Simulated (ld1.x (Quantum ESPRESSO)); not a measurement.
## At: one change to an ultrasoft potential, before and after

ld1.x (Quantum ESPRESSO) 7.5 input, shortened:

```
&input
   title='At', zed=85., rel=1, dft='PBE', iswitch=3,
   config='[Xe] 4f14 5d10 6s2 6p5'
 /
 &inputp
   pseudotype=3, tm=.true., lloc=-1, rcloc=1.20,
   nlcc=.true., new_core_ps=.true., rcore=0.80,
   which_augfun='PSQ', rmatch_augfun_nc=.true.
 /
6
6S  1  0   2.00   0.00  1.20  1.70  0.0
6S  1  0   0.00  -1.10  1.20  1.70  0.0
6P  2  1   5.00   0.00  1.40  1.95  0.0
6P  2  1   0.00   3.45  1.40  1.95  0.0
5D  3  2  10.00   0.00  0.90  1.20  0.0
5D  3  2   0.00  -0.45  0.90  1.20  0.0
 &test
   configts(1)='5d10 6s2 6p5'
 /
```

Change: core correction none.

Cutoffs: the cutoffs (Ry, on a coarse ladder) from which the occupation-weighted sum of valence levels, in a spherical-Bessel basis at the reference potential, stays within 10 and 1 mRy of its value at 400 Ry; they do not see the model core or the augmentation charge, which bear on the density cutoff. Errors are all-electron minus pseudo energies relative to the spin-unpolarised reference configuration.

Problem. How do hardness, ghosts and transferability respond?

Solution. The potential gets neither clearly harder nor softer (80 Ry and 180 Ry → 80 Ry and 180 Ry); both files keep a bound ghost (p, s); of the 7 tests that both files solve, the error grows in 0 and shrinks in 5 by more than 15 % and 0.3 meV (median size 21.4 → 16.0 meV).

| quantity | base | changed |
| --- | --- | --- |
| cutoff, loose | 80 Ry | 80 Ry |
| cutoff, tight | 180 Ry | 180 Ry |
| bound ghosts | s, p | s, p |
| error for 5d10 6s2 6p4, meV [ΔE 10.48 eV] | -5.9 | -5.3 |
| error for 5d10 6s2 6p3, meV [ΔE 29.19 eV] | -21 | -16 |
| error for 5d10 6s2 6p2, meV [ΔE 56.81 eV] | -61 | -36 |
| error for 5d9 6s2 6p5, meV [ΔE 46.37 eV] | -60 | +44 |
| error for 5d10 6s1 6p5, meV [ΔE 24.02 eV] | -16 | -5.1 |
| error for 5d10 6s1 6p6, meV [ΔE 12.87 eV] | -8.4 | +0.8 |
| error for 5d9 6s2 6p6, meV [ΔE 34.75 eV] | -58 | +57 |
| s: phases at 2.15 bohr within 0.05 rad from the reference energy up to (Ry; the scan ends near 5) | 3.6 | 3.6 |
| p: phases at 2.15 bohr within 0.05 rad from the reference energy up to (Ry; the scan ends near 5) | to the end of the scan | to the end of the scan |
| d: phases at 2.15 bohr within 0.05 rad from the reference energy up to (Ry; the scan ends near 5) | to the end of the scan | to the end of the scan |
| lowest overlap eigenvalue by channel | s 0.43, p 0.48, d 0.82 | s 0.43, p 0.48, d 0.82 |

 A true bound ghost makes a file unfit for plane-wave use even where its test errors are small: the radial tests pick states by their node count and pass the ghost by.

Of two timed runs behind this, the shorter took 3.6 s of wall time and the longer 3.7 s, on one thread (processor not recorded).
